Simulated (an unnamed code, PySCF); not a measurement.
Energy difference 2 R1 → P1, each structure at its B3LYP-D3(BJ)/def2-TZVP stationary point, reached from a drawn start (curvature not checked).
P1, Cl4 (SMILES ClCl.ClCl) (charge 0, multiplicity 1, Z-matrix in Å and degrees):
```
Cl
Cl 1 2.0148
Cl 1 3.5898 2 163.71
Cl 3 2.0138 1 73.71 2 180.00
```
R1, Cl2 (SMILES ClCl) (charge 0, multiplicity 1, Z-matrix in Å and degrees):
```
Cl
Cl 1 2.0135
```

P less R. No zero-point or thermal terms. One arrangement of each flexible species, with no search for the lowest. No counterpoise correction.

Correlated levels freeze the cores.

Run with the unnamed code (Gaussian basis) for Hartree–Fock, density functionals and correlated methods; PySCF for the D3/D4 terms. All values are computed, each at the level named.

PBE/def2-TZVPPD gives -23.5 meV for the reaction energy.

Task: How do the other levels lie against it? Give each less PBE: PBE-D3(BJ)/def2-TZVPPD, r2SCAN/def2-TZVPPD, PBE0/def2-TZVPPD, wB97M-V/def2-TZVPPD, B2PLYP/def2-TZVPPD, MP2/aug-cc-pV(Q+d)Z, CCSD(T)/aug-cc-pV(Q+d)Z.

Result: PBE-D3(BJ)/def2-TZVPPD -38.8; r2SCAN/def2-TZVPPD -19.3; PBE0/def2-TZVPPD 7.9; wB97M-V/def2-TZVPPD -23.2; B2PLYP/def2-TZVPPD -0.7; MP2/aug-cc-pV(Q+d)Z -50.5; CCSD(T)/aug-cc-pV(Q+d)Z -33.0 meV. 1 of 7 lie above PBE; the widest gap is to MP2/aug-cc-pV(Q+d)Z.

The unnamed code is a quantum-chemistry and plane-wave program.
